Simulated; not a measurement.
**Nudged elastic band run: Si, charge +1**

Input file:

```yaml
crystal:
  lattice:
    - [10.86, 0.0, 0.0]
    - [0.0, 10.86, 0.0]
    - [0.0, 0.0, 10.86]
  atoms:
    - { symbol: Si, position: [0.5021066, 0.00204363, -0.00207585] }
    - { symbol: Si, position: [0.62785032, 0.1279331, 0.12193779] }
    - { symbol: Si, position: [0.87206439, 0.37207045, 0.1218468] }
    - { symbol: Si, position: [0.75197085, 0.00250108, 0.24667068] }
    - { symbol: Si, position: [0.87504539, 0.12497869, 0.37541954] }
    - { symbol: Si, position: [-4.902e-05, 9.215e-05, 0.00032351] }
    - { symbol: Si, position: [0.12582084, 0.12463987, 0.124552] }
    - { symbol: Si, position: [0.2500206, 0.25002254, -0.00041155] }
    - { symbol: Si, position: [0.37416532, 0.37537726, 0.12462279] }
    - { symbol: Si, position: [0.49989008, 0.50010095, 0.00045138] }
    - { symbol: Si, position: [0.62463073, 0.62584976, 0.12459074] }
    - { symbol: Si, position: [0.75000109, 0.75002245, -0.00041137] }
    - { symbol: Si, position: [0.87538392, 0.87425093, 0.12454237] }
    - { symbol: Si, position: [0.25043199, 0.00028278, 0.2500789] }
    - { symbol: Si, position: [0.37678212, 0.12425486, 0.37415243] }
    - { symbol: Si, position: [0.50247656, 0.25198138, 0.24668475] }
    - { symbol: Si, position: [0.62499008, 0.37508103, 0.37539259] }
    - { symbol: Si, position: [0.74805382, 0.49755114, 0.24665266] }
    - { symbol: Si, position: [0.87578576, 0.62320995, 0.37413071] }
    - { symbol: Si, position: [0.50097925, 0.00110539, 0.50085709] }
    - { symbol: Si, position: [0.62620736, 0.12616335, 0.62635119] }
    - { symbol: Si, position: [0.74999562, 0.25002684, 0.49975015] }
    - { symbol: Si, position: [0.87385447, 0.3737932, 0.6263556] }
    - { symbol: Si, position: [0.75047073, 0.00264508, 0.75261763] }
    - { symbol: Si, position: [0.87221403, 0.12793032, 0.88237526], spin: 0.12 }
    - { symbol: Si, position: [-0.0020341, 0.49790075, -0.00207807] }
    - { symbol: Si, position: [0.12425587, 0.62432049, 0.12625458] }
    - { symbol: Si, position: [0.24991038, 0.75007712, -0.00148251] }
    - { symbol: Si, position: [0.37570727, 0.87577296, 0.12623501] }
    - { symbol: Si, position: [-0.00249395, 0.24801901, 0.24663707] }
    - { symbol: Si, position: [0.12305474, 0.37589269, 0.37412132] }
    - { symbol: Si, position: [0.24953193, 0.49978463, 0.25010219] }
    - { symbol: Si, position: [0.37506676, 0.62492964, 0.37539934] }
    - { symbol: Si, position: [0.5002124, 0.7504508, 0.25006377] }
    - { symbol: Si, position: [0.62406436, 0.87692744, 0.37410468] }
    - { symbol: Si, position: [-5.439e-05, 3.143e-05, 0.50043121] }
    - { symbol: Si, position: [0.12436515, 0.12472415, 0.62593253] }
    - { symbol: Si, position: [0.24995579, 0.25004557, 0.4986003] }
    - { symbol: Si, position: [0.37562634, 0.37531195, 0.62597694] }
    - { symbol: Si, position: [0.50008542, 0.49995164, 0.5004779] }
    - { symbol: Si, position: [0.62477089, 0.62435698, 0.62600896] }
    - { symbol: Si, position: [0.74996969, 0.7500618, 0.49860108] }
    - { symbol: Si, position: [0.87524379, 0.8756629, 0.62600191] }
    - { symbol: Si, position: [0.25012806, 0.00013229, 0.74944599] }
    - { symbol: Si, position: [0.37502493, 0.12550572, 0.87450121] }
    - { symbol: Si, position: [0.50251693, 0.2503072, 0.75253512] }
    - { symbol: Si, position: [0.62722886, 0.37266777, 0.881965], spin: 0.12 }
    - { symbol: Si, position: [0.74968503, 0.49738927, 0.75261042] }
    - { symbol: Si, position: [0.87444979, 0.62497549, 0.8745096] }
    - { symbol: Si, position: [-0.00026464, 0.74960776, 0.25006642] }
    - { symbol: Si, position: [0.12493772, 0.87506538, 0.37535623] }
    - { symbol: Si, position: [-0.00107213, 0.49902717, 0.50086882] }
    - { symbol: Si, position: [0.12501309, 0.62501522, 0.62474859] }
    - { symbol: Si, position: [0.25003888, 0.75001135, 0.49947712] }
    - { symbol: Si, position: [0.37499667, 0.87502573, 0.62478917] }
    - { symbol: Si, position: [-0.00253701, 0.24955097, 0.75254783] }
    - { symbol: Si, position: [0.12498304, 0.37442014, 0.87444379] }
    - { symbol: Si, position: [0.24987208, 0.49990492, 0.74947297] }
    - { symbol: Si, position: [0.37516144, 0.62489769, 0.87390819] }
    - { symbol: Si, position: [0.50016221, 0.75015899, 0.74943362] }
    - { symbol: Si, position: [0.62562339, 0.87505319, 0.87443429] }
    - { symbol: Si, position: [-0.00016067, 0.74983554, 0.74942211] }
    - { symbol: Si, position: [0.12465888, 0.87528138, 0.87386371] }
magnetization:
  spin_polarized: true
total_charge: 1
basis:
  ecutwfc: 420.0
kpoints:
  mp_grid: { grid: [1, 1, 1] }
hamiltonian:
  xc: pbe
  pseudopotentials: { kind: paw, paw: { folder: soft_1 } }
scf:
  occupations: { method: gaussian, width: 0.02 }
  lower_state_search: "off"
neb:
  images: 5
  f_tol: 0.03
  initial_path: linear
  max_iterations: 20
  optimiser: lbfgs
  spring: { min: 2.0, max: 10.0 }
  final_atoms:
    - { symbol: Si, position: [0.50266549, 0.00266549, 0.00652806] }
    - { symbol: Si, position: [0.74721561, 0.24721561, 0.00278439] }
    - { symbol: Si, position: [0.87433617, 0.37433617, 0.12408855] }
    - { symbol: Si, position: [0.74347194, 0.00266549, 0.24733451] }
    - { symbol: Si, position: [0.87190662, 0.12624793, 0.37159813] }
    - { symbol: Si, position: [-0.0006093, 0.00114547, 0.00023259] }
    - { symbol: Si, position: [0.12512716, 0.12520089, 0.12479911] }
    - { symbol: Si, position: [0.24992052, 0.25013707, -0.00013707] }
    - { symbol: Si, position: [0.37840187, 0.37190662, 0.12375207] }
    - { symbol: Si, position: [0.50114547, 0.4993907, 0.00023259] }
    - { symbol: Si, position: [0.62520089, 0.62512716, 0.12479911] }
    - { symbol: Si, position: [0.75013707, 0.74992052, -0.00013707] }
    - { symbol: Si, position: [0.87190662, 0.87840187, 0.12375207] }
    - { symbol: Si, position: [0.24840092, -0.00041854, 0.25041854] }
    - { symbol: Si, position: [0.37654673, 0.12265739, 0.37345327] }
    - { symbol: Si, position: [0.50266549, 0.24347194, 0.24733451] }
    - { symbol: Si, position: [0.62624793, 0.37190662, 0.37159813] }
    - { symbol: Si, position: [0.74976741, 0.4993907, 0.24885453] }
    - { symbol: Si, position: [0.87455154, 0.62441274, 0.37442091] }
    - { symbol: Si, position: [0.49958146, -0.00041854, 0.50159908] }
    - { symbol: Si, position: [0.62520089, 0.12520089, 0.62487284] }
    - { symbol: Si, position: [0.75013707, 0.25013707, 0.50007948] }
    - { symbol: Si, position: [0.87534585, 0.37534585, 0.62505814] }
    - { symbol: Si, position: [0.74976741, 0.00114547, 0.7506093] }
    - { symbol: Si, position: [0.87433617, 0.12591145, 0.87566383] }
    - { symbol: Si, position: [1.96e-06, 0.50000196, -0.00036849] }
    - { symbol: Si, position: [0.12613434, 0.62613434, 0.1240382] }
    - { symbol: Si, position: [0.25124953, 0.75124953, -0.00116454] }
    - { symbol: Si, position: [0.37654673, 0.87654673, 0.12734261] }
    - { symbol: Si, position: [-0.0006093, 0.24976741, 0.24885453] }
    - { symbol: Si, position: [0.12441274, 0.37455154, 0.37442091] }
    - { symbol: Si, position: [0.25056122, 0.49825249, 0.2507627] }
    - { symbol: Si, position: [0.37485926, 0.62374262, 0.37514074] }
    - { symbol: Si, position: [0.49958146, 0.74840092, 0.25041854] }
    - { symbol: Si, position: [0.62265739, 0.87654673, 0.37345327] }
    - { symbol: Si, position: [-0.00174751, -0.0007627, 0.49943878] }
    - { symbol: Si, position: [0.12613434, 0.1259618, 0.62386566] }
    - { symbol: Si, position: [0.25124953, 0.25116454, 0.49875047] }
    - { symbol: Si, position: [0.37557909, 0.37455154, 0.62558726] }
    - { symbol: Si, position: [0.4992373, 0.49825249, 0.49943878] }
    - { symbol: Si, position: [0.6259618, 0.62613434, 0.62386566] }
    - { symbol: Si, position: [0.75116454, 0.75124953, 0.49875047] }
    - { symbol: Si, position: [0.87455154, 0.87557909, 0.62558726] }
    - { symbol: Si, position: [0.25056122, -0.0007627, 0.75174751] }
    - { symbol: Si, position: [0.37840187, 0.12624793, 0.87809338] }
    - { symbol: Si, position: [0.50114547, 0.24976741, 0.7506093] }
    - { symbol: Si, position: [0.62591145, 0.37433617, 0.87566383] }
    - { symbol: Si, position: [0.75036849, 0.50000196, 0.74999804] }
    - { symbol: Si, position: [0.87534585, 0.62494186, 0.87465415] }
    - { symbol: Si, position: [-0.00174751, 0.75056122, 0.2507627] }
    - { symbol: Si, position: [0.12374262, 0.87485926, 0.37514074] }
    - { symbol: Si, position: [1.703e-05, 0.50001703, 0.50024978] }
    - { symbol: Si, position: [0.12537968, 0.62537968, 0.62462032] }
    - { symbol: Si, position: [0.24992546, 0.74992546, 0.50007454] }
    - { symbol: Si, position: [0.37485926, 0.87485926, 0.62625738] }
    - { symbol: Si, position: [1.96e-06, 0.25036849, 0.74999804] }
    - { symbol: Si, position: [0.12494186, 0.37534585, 0.87465415] }
    - { symbol: Si, position: [0.24975022, 0.50001703, 0.74998297] }
    - { symbol: Si, position: [0.37557909, 0.62441274, 0.87544846] }
    - { symbol: Si, position: [0.4992373, 0.75056122, 0.75174751] }
    - { symbol: Si, position: [0.62624793, 0.87840187, 0.87809338] }
    - { symbol: Si, position: [1.703e-05, 0.74975022, 0.74998297] }
    - { symbol: Si, position: [0.12441274, 0.87557909, 0.87544846] }
  order_check: false
```

Run as:

```bash
$ dft run input.yaml --threads 4 --pin off --max-ram 10240MiB --backend cpu --events-out ev --progress --plain --runs-dir out
```

Output, in part (warnings, iteration lines):

```
NEB end point (image 0): max|allowed force component| = 4.689e-3 eV/Å (the criterion of neb.relax_end_points is 1.000e-2)
NEB end point (image 6): max|allowed force component| = 8.861e-3 eV/Å (the criterion of neb.relax_end_points is 1.000e-2)
NEB iter   1: max|band force component| = 8.416e-1 eV/Å  barrier→ = 0.8503 eV  barrier← = 0.8517 eV  Δτ_max = 0.0206 Å  (115 SCF iters)
NEB iter   2: max|band force component| = 7.370e-1 eV/Å  barrier→ = 0.8138 eV  barrier← = 0.8152 eV  Δτ_max = 0.2000 Å  (44 SCF iters)
NEB iter   3: max|band force component| = 5.635e-1 eV/Å  barrier→ = 0.5510 eV  barrier← = 0.5524 eV  Δτ_max = 0.0968 Å  (60 SCF iters)
NEB iter   4: max|band force component| = 8.570e-1 eV/Å  barrier→ = 0.4413 eV  barrier← = 0.4427 eV  Δτ_max = 0.0192 Å  (65 SCF iters)
NEB iter   5: max|band force component| = 7.482e-1 eV/Å  barrier→ = 0.4147 eV  barrier← = 0.4161 eV  Δτ_max = 0.1165 Å  (49 SCF iters)
NEB iter   6: max|band force component| = 2.800e-1 eV/Å  barrier→ = 0.3763 eV  barrier← = 0.3777 eV  CI = image 3  Δτ_max = 0.0069 Å  (53 SCF iters)
NEB iter   7: max|band force component| = 2.327e-1 eV/Å  barrier→ = 0.3703 eV  barrier← = 0.3717 eV  CI = image 3  Δτ_max = 0.0325 Å  (43 SCF iters)
NEB iter   8: max|band force component| = 2.753e-1 eV/Å  barrier→ = 0.3585 eV  barrier← = 0.3599 eV  CI = image 3  Δτ_max = 0.0062 Å  (56 SCF iters)
[... lines left out ...]
Error: NEB band did not converge after 20 iterations: max|band force component| = 6.52e-2 eV/Å (threshold 3.0e-2); raise `neb.max_iterations` in a new run, which can start from the last band evaluated (`neb.initial_path`, with `crystal.atoms` and `neb.final_atoms` set to its first and last images), …
```

It did not converge within its limit. The band didn't meet its force threshold, so its energies are provisional: the largest band force was still 0.07 eV/Å, and over the last iterations the top stayed at 0.34 eV. Limits of this set-up: coarse k mesh, a typed lattice constant that wasn't relaxed here, charged cell in a uniform background, uncorrected.

Final band (atoms are numbered from 1 in the order of the input):

| image | path coordinate (Å) | energy (eV) | Si1–Si2 (Å) | Si2–Si4 (Å) | Si2–Si16 (Å) |
| --- | --- | --- | --- | --- | --- |
| 0 | 0.00 | 0.00 | 2.36 | 2.35 | 2.35 |
| 1 | 0.60 | 0.13 | 2.45 | 2.46 | 2.42 |
| 2 | 0.97 | 0.28 | 2.56 | 2.55 | 2.56 |
| 3 | 1.29 | 0.34 | 2.75 | 2.72 | 2.72 |
| 4 | 1.62 | 0.27 | 3.03 | 2.97 | 2.97 |
| 5 | 2.00 | 0.13 | 3.36 | 3.25 | 3.25 |
| 6 | 2.66 | 0.00 | 3.76 | 3.76 | 3.76 |

The run took 35 min on 4 threads of Arm Neoverse V2 (shared host), peak memory 5.8 GiB.
